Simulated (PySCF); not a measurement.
**Nuclear quadrupole coupling in `O=C[C@@H]1C[SiH2][C@@H](C(=O)O)C1`**

Compound: C6H10O3Si.
Structure used (GFN2-xTB), in Å, numbered top down from 1:
```xyz
20
C6H10O3Si angstrom
O     -3.3606    0.0841    1.1489
C     -2.2566    0.4705    1.4125
C     -1.0732    0.4471    0.4886
C     -1.4321   -0.0042   -0.9302
Si     0.2016   -0.6007   -1.6960
C      1.1089   -0.6453    0.0108
C      2.0598    0.4920    0.0556
O      1.8492    1.5814    0.5264
O      3.2257    0.1939   -0.5499
C     -0.0047   -0.5085    1.0477
H     -2.0167    0.8722    2.4180
H     -0.6356    1.4505    0.4744
H     -1.9136    0.8038   -1.4783
H     -2.1650   -0.8105   -0.8639
H      0.8203    0.3488   -2.6212
H      0.1651   -1.9478   -2.2650
H      1.6760   -1.5654    0.1397
H      3.8126    0.9659   -0.5381
H      0.3887   -0.1296    1.9928
H     -0.4550   -1.4875    1.2242
```

Field gradients from the PBE0/pcSseg-1 density (PySCF, non-relativistic), principal values in atomic units, ordered |Vxx| ≤ |Vyy| ≤ |Vzz|:

```csv
atom,Vxx,Vyy,Vzz
O1,0.4176,1.6141,-2.0317
O8,0.6997,0.8415,-1.5412
O9,-0.4195,-1.2265,1.6460
```

Problem. Find the asymmetry η = (Vxx − Vyy)/Vzz and the couplings χ = eQV/h (234.96 MHz × Q in barn × V in au), with Q(17O) = −0.0256 b.

Solution. 
```csv
atom,environment,nucleus,η,χzz (MHz),χxx (MHz),χyy (MHz)
O1,aldehyde oxygen,17O,0.59,12.22,-2.51,-9.71
O8,acid carbonyl oxygen,17O,0.09,9.27,-4.21,-5.06
O9,acid hydroxyl oxygen,17O,0.49,-9.90,2.52,7.38
```

Problem. What is Vzz at O8 in SI units (1 au = 9.71736 × 10²¹ V/m²)?

Solution. -1.5412 au = -14.976 × 10²¹ V/m².

Problem. And the gradient at the other heavy atoms, for which no coupling is worked out here?

Solution. 
```json
{"atom": "C2", "environment": "aldehyde carbon", "Vzz (au)": "0.578", "η": "0.05"}
{"atom": "C3", "environment": "sp3 carbon next to a carbonyl", "Vzz (au)": "-0.081", "η": "0.60"}
{"atom": "C4", "environment": "sp3 carbon bound to silicon", "Vzz (au)": "0.095", "η": "0.38"}
{"atom": "Si5", "environment": "SiH2 silicon", "Vzz (au)": "0.381", "η": "0.15"}
{"atom": "C6", "environment": "sp3 carbon bound to silicon", "Vzz (au)": "0.097", "η": "0.91"}
{"atom": "C7", "environment": "carboxylic acid carbon", "Vzz (au)": "-0.433", "η": "0.96"}
{"atom": "C10", "environment": "ring CH2 carbon", "Vzz (au)": "0.103", "η": "0.90"}
```

Problem. What couplings would deuterons (Q(2H) = 0.00286 b) have in place of the hydrogens, at this geometry?

Solution. 
| atom | bonded to | bond length (Å) | Vzz (au) | η | χzz (kHz) |
| --- | --- | --- | --- | --- | --- |
| H11 | C2 | 1.109 | 0.2677 | 0.01 | 180 |
| H12 | C3 | 1.095 | 0.2882 | 0.05 | 194 |
| H13 | C4 | 1.089 | 0.3177 | 0.04 | 214 |
| H14 | C4 | 1.092 | 0.3076 | 0.05 | 207 |
| H15 | Si5 | 1.463 | 0.1618 | 0.02 | 109 |
| H16 | Si5 | 1.463 | 0.1626 | 0.01 | 109 |
| H17 | C6 | 1.089 | 0.3122 | 0.06 | 210 |
| H18 | O9 | 0.970 | 0.4357 | 0.10 | 293 |
| H19 | C10 | 1.092 | 0.3023 | 0.04 | 203 |
| H20 | C10 | 1.092 | 0.3008 | 0.03 | 202 |

Geometry: GFN2-xTB, one conformer, isolated molecule. GFN2-xTB bond lengths can be off by several hundredths of an ångström, more for odd bonds, and the gradients follow them. These gradients aren't converged with respect to the basis.

These values come from a run that also computed NMR shieldings. Time: 78 s; peak memory 0.99 GiB. Hardware: one thread, Arm Neoverse N1 (aarch64), shared host.
